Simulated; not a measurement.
Reactions of C₂H₆Cl₂OZr (`C[O][Zr]([CH3])([Cl])[Cl]`).

Program: an electronic-structure code. Geometries: PBE0-D4/def2-TZVP. ΔE: electronic, gas phase. CCSD(T)/CBS adds triple-zeta CCSD(T) − MP2 to the extrapolated MP2 energy (def2 sets, frozen cores). This one scheme is used for every species. def2 core potentials past Kr. For Zr outer-core shells are correlated without core-valence functions, which leaves a few kJ/mol of doubt a bond. Each species was taken in one conformer, which may not be the lowest.

| reaction | CCSD/CBS(def2) (kJ/mol) |
| --- | --- |
| `C[O][Zr]([CH3])([Cl])[Cl]` + H₂O → `C[O][Zr]([CH3])([OH])[Cl]` + HCl | 37 |
| `C[O][Zr]([CH3])([Cl])[Cl]` + HCl → `[CH3][Zr]([Cl])([Cl])[Cl]` + CH₃OH | -8 |
| `C[O][Zr]([CH3])([Cl])[Cl]` + `CC(C)(C)N` → `C[O][Zr]([Cl])([Cl])[NH]C(C)(C)C` + CH₄ | -119 |
| `C[O][Zr]([CH3])([Cl])[Cl]` + `C#C` → `C#[C][Zr]([Cl])([Cl])[O]C` + CH₄ | -71 |
| `C[O][Zr]([CH3])([Cl])[Cl]` + CH₃NH₂ → `C[NH][Zr]([Cl])([Cl])[O]C` + CH₄ | -117 |

Give the CCSD(T)/CBS values in the same order. (Estimate.)

The program gave: 38, -8, -125, -74, -120 kJ/mol.

Largest T1 diagnostic: 0.016, for `C#[C][Zr]([Cl])([Cl])[O]C`.

Wall-clock times of runs on species here: PBE0-D4/def2-TZVP relaxation (13 runs), 0.65 s to 4.1 min each. They ran on 2 to 4 threads of AMD EPYC 7R13 or Arm Neoverse V1 (where recorded), plus one NVIDIA H100 GPU for 5 of the runs. Some shared hosts and GPUs; development build.
